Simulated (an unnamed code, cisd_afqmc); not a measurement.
System: CH$_{3}$O, charge 0, doublet.
wB97X-D3(BJ)/def2-SVP geometry:
```xyz
5

H      1.4075    -0.1205     0.2623
H      0.3569     1.3771    -0.2020
C      0.3977     0.2777    -0.0043
O     -0.5456    -0.4535    -0.2280
H      0.2141     0.7050     1.7892
```
Charge 0, spin multiplicity 2.

Total energies in cc-pVDZ, 13 correlated electrons, 2 frozen orbitals. Open shells are spin-unrestricted; no spin-orbit coupling. Cores are frozen in correlated methods. No relativity. AFQMC is phaseless with a CISD trial state; ± is one standard error, without the phaseless bias. Outlying blocks are dropped, and bars are widened where a walk drifts. Over all cases where full CI ran beside it in this data, AFQMC minus full CI had a median of +0.1 mEh and passed +0.4 mEh in a tenth of the cases. The UHF reference of CH3O (saddle point or complex, doublet) is spin-contaminated (<S^2> up to 0.17 over the pure value in the sets run).

| method | program | energy (Eh) | minus AFQMC/CISD (mEh) |
|---|---|---|---|
| HF | unnamed code | -114.36532 | 344.6 ± 0.3 |
| MP2 | unnamed code | -114.66822 | 41.7 ± 0.3 |
| CCSD | unnamed code | -114.69825 | 11.6 ± 0.3 |
| CCSD(T) | unnamed code | -114.70796 | 1.9 ± 0.3 |
| AFQMC/CISD | cisd_afqmc | -114.7099 ± 0.0003 | 0.0 |

The unnamed code is an electronic-structure program.
